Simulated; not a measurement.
`[OH][SnH]([OH])[Br]` and `C[O][SnH]([OH])[Br]` differ in one atom or group.

PBE0-D4/def2-TZVP geometries, multiplicity 1. Each molecule was computed in one conformer, which needn't be the lowest.

Elements past krypton have def2 core potentials. Scalar relativity is left out up to krypton. Spin–orbit coupling is left out; it splits and shifts lone-pair levels of the heavy atoms by tenths of an eV.

```tsv
property	`[OH][SnH]([OH])[Br]`
LUMO energy (B3LYP/def2-TZVPP) / eV	-1.85
HOMO–LUMO gap (PBE0/def2-TZVPP) / eV	7.17
size of the dipole moment (B3LYP/def2-TZVPP) / D	0.74
size of the dipole moment (PBE/def2-TZVPP) / D	0.69
LUMO energy (PBE/def2-TZVPP) / eV	-2.44
HOMO–LUMO gap (PBE/def2-TZVPP) / eV	4.83
```

Task: What does the change do to each property? (Estimate.)

Result: The calculation gave: 
```json
{"property": "LUMO energy (B3LYP/def2-TZVPP) / eV", "`C[O][SnH]([OH])[Br]`": "-1.78", "shift": "0.07"}
{"property": "HOMO–LUMO gap (PBE0/def2-TZVPP) / eV", "`C[O][SnH]([OH])[Br]`": "6.68", "shift": "-0.49"}
{"property": "size of the dipole moment (B3LYP/def2-TZVPP) / D", "`C[O][SnH]([OH])[Br]`": "1.38", "shift": "0.64"}
{"property": "size of the dipole moment (PBE/def2-TZVPP) / D", "`C[O][SnH]([OH])[Br]`": "1.29", "shift": "0.60"}
{"property": "LUMO energy (PBE/def2-TZVPP) / eV", "`C[O][SnH]([OH])[Br]`": "-2.39", "shift": "0.05"}
{"property": "HOMO–LUMO gap (PBE/def2-TZVPP) / eV", "`C[O][SnH]([OH])[Br]`": "4.16", "shift": "-0.67"}
```

With PBE0 the HOMO rises by 0.54 eV and the LUMO rises by 0.05 eV, so the gap narrows by about 0.49 eV. PBE moves the HOMO by 0.72 eV and ωB97M-V by 0.39 eV. Dipoles are sizes alone; their direction can turn.

B3LYP here is the variant with VWN-RPA as its local correlation; programs differ in this.

Positive LUMOs are unbound, so they and the gaps depend on the basis.

Wall times of runs on species here (7 to 10 atoms): PBE0-D4/def2-TZVPP single point (2 runs), 3.7 to 7 s each on 2 threads; B97M-V/def2-TZVPP single point, 8.5 s on 2 threads; wB97M-V/def2-TZVPP single point (2 runs), 13 to 23 s each on 2 threads; PBE0-D4/def2-TZVP relaxation (2 runs), 32 to 50 s each on one NVIDIA H100 GPU, with 2 threads; PBE0-D4/def2-TZVP vibrational analysis, 82 s on one NVIDIA H100 GPU, with 2 threads. The processor was AMD EPYC 7R13. The hosts and some GPUs were shared, so the times are rough. The program was a development build.
